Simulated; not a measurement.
Task: Species: Ra II. Configuration: [Rn] 5f0.5 7s0.5 (fractional occupations, a model configuration). All-electron calculation, Dirac Kohn-Sham, PBE, spin-unpolarised, spherical densities, finite nucleus; open shells fill j = l - 1/2 first; Fermi nuclear charge, rms radius 5.7211 fm. Program: a radial shooting solver on a logarithmic mesh with Libxc functionals. Some entries of the table are withheld. Estimate them.

orbital  occ.  eigenvalue (hartree)  <r> (bohr)  <1/r> (bohr^-1)
1s1/2       2             -3818.445     0.01457            113.4
2s1/2       2             -701.2313     0.06046            28.42
2p1/2       2             -675.6963     0.04921            28.39
2p3/2       4             -562.6935     0.05890            21.65
3s1/2       2             -174.0478      0.1572            10.38
3p1/2       2             -162.3411      0.1480            10.30
3p3/2       4             -136.6194      0.1655            8.523
3d3/2       4             -117.5876      0.1431            8.426
3d5/2       6             -112.2528      0.1484            8.052
4s1/2       2             -42.82555      0.3438            4.438
4p1/2       2             -37.60404         (1)            4.331
4p3/2       4             -31.05636         (2)            3.719
4d3/2       4             -22.60228      0.3779            3.533
4d5/2       6             -21.38576      0.3888            3.402
4f5/2       6             -10.32070      0.3850              (3)
4f7/2       8             -10.01825      0.3907              (4)
5s1/2       2              -9.04136      0.7327            1.926
5p1/2       2              -7.09725      0.7682            1.812
5p3/2       4              -5.66189      0.8495            1.589
5d3/2       4              -2.83426      0.9796              (5)
5d5/2       6              -2.63058       1.011              (6)
6s1/2       2              -1.46544       1.682           0.7821
6p1/2       2              -0.95378       1.918           0.6783
6p3/2       4              -0.74819       2.170           0.5897
7s1/2     0.5              -0.27981       4.355           0.2886
5f5/2     0.5              -0.08059       4.396              (7)
5f7/2       0              -0.07604       5.032              (8)

Result: 
(1) 4p1/2 <r> (bohr): 0.3430
(2) 4p3/2 <r> (bohr): 0.3786
(3) 4f5/2 <1/r> (bohr^-1): 3.112
(4) 4f7/2 <1/r> (bohr^-1): 3.062
(5) 5d3/2 <1/r> (bohr^-1): 1.351
(6) 5d5/2 <1/r> (bohr^-1): 1.303
(7) 5f5/2 <1/r> (bohr^-1): 0.3960
(8) 5f7/2 <1/r> (bohr^-1): 0.3455

The calculation behind this took 0.26 s (wall time) on one thread (processor not recorded).
